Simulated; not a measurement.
Reactions of H7OPSi2 (`OP[SiH2][SiH3]`).

Isolated molecules relaxed with PBE0-D4/def2-TZVP; ΔE leaves out vibrations. CCSD(T)/CBS is the MP2 limit (def2-TZVPP, def2-QZVPP) plus CCSD(T) − MP2 in def2-TZVPP, frozen cores. This one scheme is used for every species, atoms too. DFT in def2-TZVPP. B3LYP here is the variant with VWN-RPA as its local correlation; programs differ in this. No spin–orbit coupling; open shells (•) take unrestricted orbitals. Spin–orbit coupling would lower the free atoms: a little for O, Si. Bonds to Se, Zn are less sure, by a few kJ/mol each and by 10 to 20 or more in all where they break to atoms, as the def2 sets lack core-valence functions. Scalar relativity is left out up to krypton. One conformer a species, not always the lowest.

```tsv
reaction	ωB97M-V (eV)	PBE-D4 (eV)	B3LYP-D4 (eV)	CCSD(T)/CBS(def2) (eV)
`OP[SiH2][SiH3]` → 7 H• + O• + P• + 2 Si•	33.98	33.82	33.88	33.88
`OP[SiH2][SiH3]` + `[NH2][AlH2]` → `[AlH2][NH][SiH3]` + `OP[SiH3]`	-0.51	-0.26	-0.45	-0.47
`OP[SiH2][SiH3]` + `N[SiH3]` → `OPN[SiH3]` + disilane	-0.23	-0.07	-0.18	-0.19
`OP[SiH2][SiH3]` → `OP[SiH3]` + `[SiH2]`	2.42	2.68	2.48	2.51
`OP[SiH2][SiH3]` + `CCN` → `CCN[SiH3]` + `OP[SiH3]`	-0.45	-0.21	-0.41	-0.40
`OP[SiH2][SiH3]` + `OC=[Se]` → `[SiH3]C=[Se]` + `O[SiH2]PO`	-1.11	-0.72	-1.02	-1.19
`OP[SiH2][SiH3]` + `C[O][Zn][OH]` → `C[O][Zn][O][SiH3]` + `OP[SiH3]`	-1.07	-0.73	-1.02	-1.04
`OP[SiH2][SiH3]` + H₂O → `OPO` + disilane	-0.37	-0.17	-0.31	-0.26
`OP[SiH2][SiH3]` + `FC1([SeH])O[SiH2]1` → `FC1([SiH3])O[SiH2]1` + `OP[SiH2][SeH]`	-0.94	-0.77	-0.89	-0.93
```

Largest T1 diagnostic: 0.017, for `C[O][Zn][OH]`.

Wall-clock times of runs on species here (3 to 13 atoms): PBE-D4/def2-TZVPP single point (20 runs), 0.25 to 9.5 s each on 2 to 4 threads, plus one NVIDIA H100 GPU for one of the runs; PBE0-D4/def2-TZVP vibrational analysis (17 runs), 0.8 s to 5 min each on 2 to 4 threads, plus one NVIDIA H100 GPU for one of the runs. They ran on various AMD EPYC, Arm Neoverse and Intel Xeon processors (where recorded). Some hosts and some GPUs were shared, so the times are rough. The program was a development build.
